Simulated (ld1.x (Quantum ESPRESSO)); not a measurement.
## Scattering properties, ultrasoft potential for Cu

| Quantity | Value |
| --- | --- |
| Element | Cu |
| Generator | ld1.x (Quantum ESPRESSO) 7.5 |
| Type | ultrasoft |
| Functional | PBE |
| Relativity | fully relativistic |
| Frozen core | [Ne] |
| Valence charge | 19 |
| Reference configuration | 3s2 3p6 3d10 4s0.5 4p0 (charge +0.5) |
| Partial waves | 3s (bound): rcut 1.10, rcutus 1.40 bohr; 4s (bound): rcut 1.10, rcutus 1.40 bohr; 3p (bound): rcut 1.20, rcutus 1.50 bohr; 4p (bound, empty): rcut 1.20, rcutus 1.50 bohr; 3d (bound): rcut 1.10, rcutus 1.55 bohr; 3d channel at 2.75 Ry: rcut 1.10, rcutus 1.55 bohr |
| Local potential | all-electron potential smoothed inside 1.50 bohr (lloc = -1) |
| Core correction | none |
| Augmentation charge | PSQ, radius 0.95 bohr |

Open shells are filled in proportion to 2j + 1 (rel_dist='average').

The phase is arctan(r·u′/u) with u = r·R(r), unwrapped; energies in Ry, scanned from -11 to 5 Ry. A pole is an energy at which the radial function vanishes at the test radius. The pseudo phase is shifted by a multiple of π to meet the all-electron one at the reference energy, and phase errors are pseudo minus all-electron; the curves can meet again beyond the range given. Levels narrower than the energy grid can be missing from the lists of poles.

| channel | radius (bohr) | reference energy (Ry) | poles, all-electron | poles, pseudo | unbroken range about the reference energy with phases within 0.05 rad | phase error 1 Ry above the reference energy (rad) |
| --- | --- | --- | --- | --- | --- | --- |
| s | 1.69 | -0.60 | -8.61 | -8.61 | the whole range | -0.003 |
| p1/2 | 1.69 | -0.25 | -5.52 | -5.52 | the whole range | -0.001 |
| p3/2 | 1.69 | -0.25 | -5.32 | -5.32 | the whole range | -0.001 |
| d3/2 | 1.69 | -0.68 | -0.06 | -0.06 | below 4.8 | +0.002 |
| d5/2 | 1.69 | -0.66 | -0.03 | -0.03 | below 4.8 | +0.001 |

Phases in the s channel:

```json
{"E (Ry)": "-11.00", "all-electron": "1.359", "pseudo": "1.358"}
{"E (Ry)": "-10.76", "all-electron": "1.353", "pseudo": "1.353"}
{"E (Ry)": "-10.52", "all-electron": "1.347", "pseudo": "1.346"}
{"E (Ry)": "-10.28", "all-electron": "1.339", "pseudo": "1.339"}
{"E (Ry)": "-10.04", "all-electron": "1.329", "pseudo": "1.329"}
{"E (Ry)": "-9.80", "all-electron": "1.316", "pseudo": "1.315"}
{"E (Ry)": "-9.56", "all-electron": "1.296", "pseudo": "1.295"}
{"E (Ry)": "-9.32", "all-electron": "1.257", "pseudo": "1.256"}
{"E (Ry)": "-9.08", "all-electron": "1.151", "pseudo": "1.150"}
{"E (Ry)": "-8.84", "all-electron": "-0.190", "pseudo": "-0.193"}
{"E (Ry)": "-8.60", "all-electron": "-1.576", "pseudo": "-1.576"}
{"E (Ry)": "-8.36", "all-electron": "-1.684", "pseudo": "-1.685"}
{"E (Ry)": "-8.12", "all-electron": "-1.724", "pseudo": "-1.724"}
{"E (Ry)": "-7.88", "all-electron": "-1.745", "pseudo": "-1.746"}
{"E (Ry)": "-7.64", "all-electron": "-1.760", "pseudo": "-1.761"}
{"E (Ry)": "-7.40", "all-electron": "-1.772", "pseudo": "-1.772"}
{"E (Ry)": "-7.16", "all-electron": "-1.781", "pseudo": "-1.782"}
{"E (Ry)": "-6.92", "all-electron": "-1.790", "pseudo": "-1.791"}
{"E (Ry)": "-6.68", "all-electron": "-1.798", "pseudo": "-1.799"}
{"E (Ry)": "-6.44", "all-electron": "-1.806", "pseudo": "-1.807"}
{"E (Ry)": "-6.20", "all-electron": "-1.814", "pseudo": "-1.814"}
{"E (Ry)": "-5.96", "all-electron": "-1.821", "pseudo": "-1.822"}
{"E (Ry)": "-5.72", "all-electron": "-1.829", "pseudo": "-1.830"}
{"E (Ry)": "-5.48", "all-electron": "-1.837", "pseudo": "-1.838"}
{"E (Ry)": "-5.24", "all-electron": "-1.846", "pseudo": "-1.847"}
{"E (Ry)": "-5.00", "all-electron": "-1.855", "pseudo": "-1.856"}
{"E (Ry)": "-4.76", "all-electron": "-1.865", "pseudo": "-1.865"}
{"E (Ry)": "-4.52", "all-electron": "-1.875", "pseudo": "-1.876"}
{"E (Ry)": "-4.28", "all-electron": "-1.886", "pseudo": "-1.887"}
{"E (Ry)": "-4.04", "all-electron": "-1.898", "pseudo": "-1.899"}
{"E (Ry)": "-3.80", "all-electron": "-1.910", "pseudo": "-1.911"}
{"E (Ry)": "-3.56", "all-electron": "-1.925", "pseudo": "-1.925"}
{"E (Ry)": "-3.32", "all-electron": "-1.940", "pseudo": "-1.941"}
{"E (Ry)": "-3.08", "all-electron": "-1.957", "pseudo": "-1.958"}
{"E (Ry)": "-2.84", "all-electron": "-1.976", "pseudo": "-1.977"}
{"E (Ry)": "-2.60", "all-electron": "-1.998", "pseudo": "-1.998"}
{"E (Ry)": "-2.36", "all-electron": "-2.022", "pseudo": "-2.023"}
{"E (Ry)": "-2.12", "all-electron": "-2.050", "pseudo": "-2.050"}
{"E (Ry)": "-1.88", "all-electron": "-2.082", "pseudo": "-2.082"}
{"E (Ry)": "-1.64", "all-electron": "-2.119", "pseudo": "-2.119"}
{"E (Ry)": "-1.40", "all-electron": "-2.163", "pseudo": "-2.163"}
{"E (Ry)": "-1.16", "all-electron": "-2.215", "pseudo": "-2.215"}
{"E (Ry)": "-0.92", "all-electron": "-2.278", "pseudo": "-2.278"}
{"E (Ry)": "-0.68", "all-electron": "-2.355", "pseudo": "-2.355"}
{"E (Ry)": "-0.44", "all-electron": "-2.450", "pseudo": "-2.450"}
{"E (Ry)": "-0.20", "all-electron": "-2.567", "pseudo": "-2.568"}
{"E (Ry)": "0.04", "all-electron": "-2.712", "pseudo": "-2.713"}
{"E (Ry)": "0.28", "all-electron": "-2.888", "pseudo": "-2.890"}
{"E (Ry)": "0.52", "all-electron": "-3.090", "pseudo": "-3.095"}
{"E (Ry)": "0.76", "all-electron": "-3.308", "pseudo": "-3.315"}
{"E (Ry)": "1.00", "all-electron": "-3.521", "pseudo": "-3.531"}
{"E (Ry)": "1.24", "all-electron": "-3.713", "pseudo": "-3.725"}
{"E (Ry)": "1.48", "all-electron": "-3.876", "pseudo": "-3.889"}
{"E (Ry)": "1.72", "all-electron": "-4.009", "pseudo": "-4.023"}
{"E (Ry)": "1.96", "all-electron": "-4.116", "pseudo": "-4.131"}
{"E (Ry)": "2.20", "all-electron": "-4.203", "pseudo": "-4.219"}
{"E (Ry)": "2.44", "all-electron": "-4.274", "pseudo": "-4.290"}
{"E (Ry)": "2.68", "all-electron": "-4.333", "pseudo": "-4.349"}
{"E (Ry)": "2.92", "all-electron": "-4.382", "pseudo": "-4.398"}
{"E (Ry)": "3.16", "all-electron": "-4.423", "pseudo": "-4.440"}
{"E (Ry)": "3.40", "all-electron": "-4.458", "pseudo": "-4.476"}
{"E (Ry)": "3.64", "all-electron": "-4.489", "pseudo": "-4.507"}
{"E (Ry)": "3.88", "all-electron": "-4.516", "pseudo": "-4.534"}
{"E (Ry)": "4.12", "all-electron": "-4.539", "pseudo": "-4.559"}
{"E (Ry)": "4.36", "all-electron": "-4.560", "pseudo": "-4.581"}
{"E (Ry)": "4.60", "all-electron": "-4.579", "pseudo": "-4.600"}
{"E (Ry)": "4.84", "all-electron": "-4.596", "pseudo": "-4.619"}
```

Time and hardware: the run behind this took 1.9 s of wall time on one thread (processor not recorded).
